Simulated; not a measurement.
Values are calculated unless marked as measured or tabulated.
Ga3+, configuration [Ar] 3d10. Code: a radial shooting solver on a logarithmic mesh with Libxc functionals. Model: scalar-relativistic Kohn-Sham, XLYP, spin-polarised, spherical densities, finite nucleus; Fermi nuclear charge, rms radius 3.9973 fm.

Normalised radial functions P(r) = r R(r), r in bohr:

r	2p	3s
0.005348	0.0253	0.1962
0.007665	0.0490	0.2578
0.0109	0.0925	0.3252
0.01562	0.1740	0.3900
0.02239	0.3184	0.4272
0.03209	0.5592	0.3968
0.04563	0.9165	0.2540
0.06541	1.4000	-0.0387
0.09375	1.9071	-0.4307
0.1333	2.2149	-0.7197
0.1911	2.0831	-0.6102
0.2739	1.4582	0.0688
0.3925	0.6834	0.9704
0.5582	0.1928	1.3848
0.8	0.0255	1.0633
1.147	0.0012	0.4715
1.63	0.0000	0.1166
2.337	0.0000	0.0125

2p: eigenvalue -1133.1 eV, 0 radial nodes, <r> = 0.191 bohr, 90 % of the charge inside 0.312 bohr. 3s: eigenvalue -181.65 eV, 2 radial nodes at r = 0.0629, 0.266 bohr, <r> = 0.652 bohr, 90 % of the charge inside 0.976 bohr.

Cost: the calculation behind this needed 0.24 s (wall time) on one thread (processor not recorded).
